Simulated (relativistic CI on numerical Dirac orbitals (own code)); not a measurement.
What each ingredient does to the levels of Lv87+

Base calculation: Dirac-Coulomb-Breit CI, separate exchange-only KLI orbitals for each configuration, a model potential for QED, unscaled Slater integrals.

CI space (outside the closed core [Ar]): 3d10 4s, 3d10 4p, 3d10 4d, 3d10 4f, 3d10 5s, 3d10 5p, 3d9 4s2, 3d10 5d, 3d10 5f, 3d9 4p2, 3d8 4s 4p2, 3d10 5g, 3d9 4s 4p, 3d9 4p 4d, 3d10 6s, 3d8 4s 4d2. Levels of other configurations are missing.

Variants: (1) one mean potential for all configurations. Shifts of the energy above 3d10 4s 2S_1/2, in eV, for the lowest level and the first level of each name with at least 55 % of one term (blank where a level changes its place among those of its configuration and J or its character, or is not in the variant):

| Level | Base | Δ(1) |
| --- | --- | --- |
| 3d10 4s 2S_1/2 | 0.00 | 0.00 |
| 3d10 4p 2P°_1/2 | 216.20 | 0.00 |
| 3d10 4p 2P°_3/2 | 1430.03 | +0.01 |
| 3d10 4d 2D_3/2 | 1731.50 | -0.40 |
| 3d10 4d 2D_5/2 | 1940.71 | -0.40 |
| 3d10 4f 2F°_5/2 | 2242.23 | -0.97 |
| 3d10 4f 2F°_7/2 | 2310.25 | -0.96 |
| 3d10 5s 2S_1/2 | 3652.68 | -0.99 |
| 3d10 5p 2P°_1/2 | 3758.03 | -0.85 |
| 3d9 4s2 2D_5/2 | 4121.50 | -2.43 |
| 3d10 5p 2P°_3/2 | 4337.05 | -0.98 |
| 3d10 5d 2D_3/2 | 4483.73 | -1.10 |
| 3d10 5d 2D_5/2 | 4587.59 | -1.12 |
| 3d9 4s2 2D_3/2 | 4678.59 | -1.76 |

At this charge energies of transitions that change n are usually good to better than 1 %, and those within a shell (Δn = 0) to a few per cent.

Ionisation energy from the two ground configurations alone: base 9095.68 eV.

LS names give the leading component of a level, which can be under half, so a name can repeat, a term be missing and a line seem to break the LS rules.

Run times: of two timed runs behind this, the shorter took 0.71 s of wall time and the longer 1.2 s, on one thread (processor not recorded).
